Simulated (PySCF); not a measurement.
water (H$_{2}$O), singlet, at a GFN2-xTB geometry.

PySCF was given this input:
```python
from pyscf import gto, scf, dft, solvent

mol = gto.Mole()
mol.atom = '''
    O     0.00956971    0.00206403    0.11338892
    H    -0.05579359    0.76362201   -0.46612807
    H    -0.02076411   -0.78013425   -0.44098332
'''
mol.basis = '6-31+g*'
mol.verbose = 4
mol.build()

mf = dft.RKS(mol)
mf.xc = 'pbe'
mf = mf.PCM()
mf.with_solvent.method = 'IEF-PCM'
mf.with_solvent.eps = 2.3741
mf.kernel()
```

**Question.** What does this run give for the total energy, HOMO-LUMO gap, nuclear repulsion energy?

**Answer.** 
```
Item                              Value
------------------------  -------------
total energy              -2077.3348 eV
HOMO-LUMO gap                   7.64 eV
nuclear repulsion energy      9.1695 Eh
```
